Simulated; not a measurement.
Input:

Input:
```yaml
crystal:
  periodic: [false, false, false]
  atoms:
    - {symbol: Ce, position_ang: [0.13363989, -0.03828835, 0.14979796]}
    - {symbol: O, position_ang: [0.72296942, 0.37648830, -1.55943872]}
    - {symbol: O, position_ang: [-1.69185865, -0.09889775, 0.47340352]}
basis:
  gaussian:
    orbitals: def2-TZVP
hamiltonian:
  xc: {name: SVWN5}
total_charge: -1
magnetization: {spin_polarized: true, initial_magnetization: 1}
output: {forces: true}
```

**Question.** Which total energy does the run end on?

**Answer.** -624.10125 Eh (SVWN5/def2-TZVP). The basis has 155 functions.
